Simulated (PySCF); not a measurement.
Isomers of C7H13NSi and their computed core-level spectra.

Theory: delta-SCF UKS SCAN, pcX-2 on the ionised atom, pcseg-1 elsewhere, spin-free X2C (PySCF). Geometries: PBE0-D3(BJ)/def2-SVP; isolated species, one conformer each.

Line lists (1s up to Mg, 2p3/2 beyond; areas count atoms within a level, one atom standing for each set equivalent by bonding):
1. C 1s: 289.25 (area 1), 289.45 (area 1), 290.01 (area 1), 290.19 (area 1), 290.36 (area 1), 290.38 (area 1), 290.84 (area 1) eV; N 1s: 405.02 eV; Si 2p3/2: 107.37 eV
2. C 1s: 289.70 (area 1), 289.72 (area 1), 289.75 (area 1), 290.07 (area 1), 290.25 (area 1), 290.38 (area 1), 291.03 (area 1) eV; N 1s: 404.48 eV; Si 2p3/2: 106.26 eV
3. C 1s: 289.49 (area 1), 289.81 (area 1), 290.41 (area 2), 290.55 (area 1), 290.90 (area 1), 291.90 (area 1) eV; N 1s: 403.84 eV; Si 2p3/2: 106.40 eV
4. C 1s: 289.25 (area 1), 289.74 (area 1), 289.75 (area 1), 290.01 (area 1), 290.08 (area 1), 290.25 (area 1), 290.35 (area 1) eV; N 1s: 404.44 eV; Si 2p3/2: 106.46 eV

Structures:
A. `C=C1CC/C1=C\C[SiH2]N`
B. `CCc1cn([SiH3])c(C)c1`
C. `C=C([SiH2]/N=C/C)C1CC1`
D. `C#C[C@@H]1C[Si@H](N)C[C@@H]1C`

Which list belongs to which compound?

- 1 = B: another candidate has the same counts of sites, so positions decide. C 1s: 289.25 aromatic CH carbon, 289.45 substituted aromatic carbon, 290.01 aromatic CH next to a ring nitrogen, 290.19 methyl carbon, 290.36 benzylic-type carbon, 290.38 substituted aromatic carbon, 290.84 benzylic-type carbon; N 1s: 405.02 pyrrole-type nitrogen; Si 2p3/2: 107.37 SiH3 silicon.
- 2 = D: another candidate has the same counts of sites, so positions decide. C 1s: 289.70 terminal alkyne carbon, 289.72 sp3 carbon bound to silicon, 289.75 sp3 carbon bound to silicon, 290.07 methyl carbon, 290.25 alkyne carbon, 290.38 sp3 CH carbon, 291.03 propargylic carbon; N 1s: 404.48 silicon-bound nitrogen; Si 2p3/2: 106.26 SiH silicon.
- 3 = C: no other candidate has these counts of sites. C 1s: 289.49 terminal =CH2 carbon, 289.81 fully substituted alkene carbon, 290.41 three-membered-ring carbon (×2), 290.55 allylic carbon, 290.90 methyl carbon, 291.90 C=N carbon; N 1s: 403.84 C=N nitrogen; Si 2p3/2: 106.40 SiH2 silicon.
- 4 = A: another candidate has the same counts of sites, so positions decide. C 1s: 289.25 terminal =CH2 carbon, 289.74 alkene CH carbon, 289.75 fully substituted alkene carbon, 290.01 sp3 carbon bound to silicon, 290.08 fully substituted alkene carbon, 290.25 allylic carbon, 290.35 allylic carbon; N 1s: 404.44 silicon-bound nitrogen; Si 2p3/2: 106.46 SiH2 silicon.

Spin–orbit and ligand-field terms were added within each 2p shell after the spin-free SCF. 6 of these hole states are spin-contaminated (⟨S²⟩ up to 0.95, against 0.75; counted from 0.85) and less certain.

Timing: 4 timed runs behind this (inputs of 22 atoms) needed 4.4 to 8.4 min of wall time each, on one thread of Arm Neoverse N1 or Arm Neoverse V1. The hosts were shared, so the times are rough.
